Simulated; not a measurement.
Input (MP2/6-31G*):

Input:
```yaml
crystal:
  periodic: [false, false, false]
  atoms:
    - {symbol: Be, position_ang: [-0.00000000, -0.00000000, -1.30998900]}
    - {symbol: Be, position_ang: [0.00000000, 0.00000000, 1.30998900]}
basis:
  gaussian:
    orbitals: 6-31G*
magnetization: {spin_polarized: false}
correlation: {method: mp2, electrons: outside_noble_gas}
```

Output:

```
Functional definition: HF
integrals: 0.00 GiB planned
280 factors; integrals over basis functions are off by at most 8.7e-4 eV
mean field: 0.05 GiB planned
mean field evaluation 1: about -792.5047 eV, gradient 2.2e0 eV
mean field evaluation 2: about -792.5077 eV, gradient 2.2e0 eV
mean field evaluation 4: about -792.5662 eV, gradient 2.4e-1 eV
mean field evaluation 8: about -792.5671 eV, gradient 1.9e-4 eV
mean field -792.56713881 eV, -29.1263051299 hartree, gradient 2.5e-6 eV, S^2 0.000000; 0 other end points of the search recorded, 0 dependent functions left out; unrestricted orbitals would lower it
mean field evaluation 16: about -793.0572 eV, gradient 4.6e-1 eV
2 core orbitals not correlated
reference -792.56713881 eV, -29.1263051299 hartree; 2, 2 occupied and 26, 26 virtual orbitals, 280 factors
second order -1.62952411 eV of doubles, -0.00000000 eV of singles
Total energy: -794.19666292 eV, -29.1861890365 hartree
```

The geometry given is a B3LYP-D3(BJ)/def2-TZVP minimum.
